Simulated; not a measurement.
Species: Se17+. Configuration: [Ne] 3s2 3p5. All-electron calculation, scalar-relativistic Kohn-Sham, B86b exchange with PBE correlation, spin-polarised, spherical densities, point nucleus; open shells are filled with parallel spins first. Program: a radial shooting solver on a logarithmic mesh with Libxc functionals.

Normalised radial functions P(r) = r R(r), r in bohr:

r	2p down	3s down
0.003585	0.0158	0.1952
0.004009	0.0194	0.2143
0.004485	0.0239	0.2348
0.005016	0.0293	0.2567
0.00561	0.0359	0.2799
0.006275	0.0441	0.3045
0.007019	0.0540	0.3302
0.007851	0.0661	0.3567
0.008711	0.0797	0.3819
0.009744	0.0974	0.4093
0.0109	0.1187	0.4363
0.01219	0.1445	0.4623
0.01363	0.1754	0.4864
0.01525	0.2125	0.5076
0.01706	0.2566	0.5247
0.01908	0.3089	0.5362
0.02134	0.3706	0.5405
0.02387	0.4427	0.5357
0.0267	0.5265	0.5200
0.02963	0.6155	0.4938
0.03314	0.7243	0.4511
0.03706	0.8469	0.3918
0.04146	0.9832	0.3144
0.04637	1.1325	0.2181
0.05186	1.2930	0.1032
0.05801	1.4619	-0.0289
0.06489	1.6351	-0.1752
0.07258	1.8069	-0.3306
0.08118	1.9705	-0.4879
0.09007	2.1078	-0.6275
0.1007	2.2312	-0.7600
0.1127	2.3198	-0.8613
0.126	2.3645	-0.9175
0.141	2.3576	-0.9154
0.1577	2.2942	-0.8442
0.1764	2.1733	-0.6972
0.1973	1.9983	-0.4742
0.2207	1.7778	-0.1833
0.2468	1.5249	0.1586
0.2761	1.2562	0.5259
0.3063	1.0082	0.8614
0.3426	0.7590	1.1836
0.3832	0.5413	1.4324
0.4286	0.3634	1.5803
0.4794	0.2281	1.6128
0.5363	0.1328	1.5318
0.5998	0.0711	1.3565
0.6709	0.0347	1.1188
0.7504	0.0152	0.8570
0.8394	0.0060	0.6070
0.9314	0.0022	0.4085
1.042	0.0007	0.2439
1.165	0.0002	0.1315
1.303	0.0000	0.0634
1.458	0.0000	0.0270
1.63	0.0000	0.0100

2p down: eigenvalue -2046.0 eV, 0 radial nodes, <r> = 0.170 bohr, 90 % of the charge inside 0.276 bohr. 3s down: eigenvalue -736.37 eV, 2 radial nodes at r = 0.0567, 0.235 bohr, <r> = 0.505 bohr, 90 % of the charge inside 0.736 bohr.

Timing: the run behind this took 0.08 s on one thread (processor not recorded).
